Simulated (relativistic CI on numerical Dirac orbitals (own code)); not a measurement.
# Magnetism of Th3+, 5f, in a crystal field

Calculated by Dirac-Coulomb-Breit CI, separate exchange-only KLI orbitals for each configuration, model QED (radiative potential, 1s self-energy scaled to tabulated hydrogen-like ionisation energies), one configuration in a parametric crystal field, unscaled Slater integrals (own radial code).

Field parameters in Wybourne normalisation; cubic f-shell fields have B⁴₄ = √(5/14) B⁴₀ and B⁶₄ = −√(7/2) B⁶₀. The field is a parameter set, without covalency.

S is read from ⟨S²⟩ = S(S + 1).

Powder χT (cm³ K mol⁻¹) by Van Vleck's formula, with temperature-independent terms:

```
                                                                                                               Field     2 K     5 K    10 K   20 K    50 K  100 K  200 K  300 K
C2v, B20 = 1180, B22 = -450, B40 = -260, B42 = 1080, B44 = -440, B60 = 1800, B62 = 70, B64 = -1430, B66 = -1610 cm⁻¹   0.429   0.431   0.434  0.442   0.463  0.498  0.567  0.626
                                  D3d, B20 = -3690, B40 = 1990, B43 = 1120, B60 = 1110, B63 = -1420, B66 = 1240 cm⁻¹   0.433   0.441   0.454  0.481   0.557  0.643  0.698  0.715
                                                             D3h, B20 = 930, B40 = -1240, B60 = 330, B66 = 1710 cm⁻¹   0.491   0.493   0.496  0.502   0.519  0.547  0.607  0.662
                                                D4h, B20 = -1950, B40 = 4140, B44 = 2740, B60 = 730, B64 = 2490 cm⁻¹  0.0492  0.0513  0.0549  0.062  0.0833  0.119   0.19  0.261
                                                                                    Oh, B40 = -1490, B60 = 1250 cm⁻¹   0.511   0.515   0.522  0.535   0.575  0.636  0.708   0.74
                                                                                     Oh, B40 = 1220, B60 = 1710 cm⁻¹   0.219   0.225   0.236  0.256   0.318   0.42  0.575   0.65
```

Question: For D3d, B20 = -3690, B40 = 1990, B43 = 1120, B60 = 1110, B63 = -1420, B66 = 1240 cm⁻¹: what effective moment follows at 300 K?

Answer: μ_eff = √(8χT) = 2.39 μB. The LS value g√(J(J + 1)) of the free ion's ²F°5/2 level is 2.54 μB.
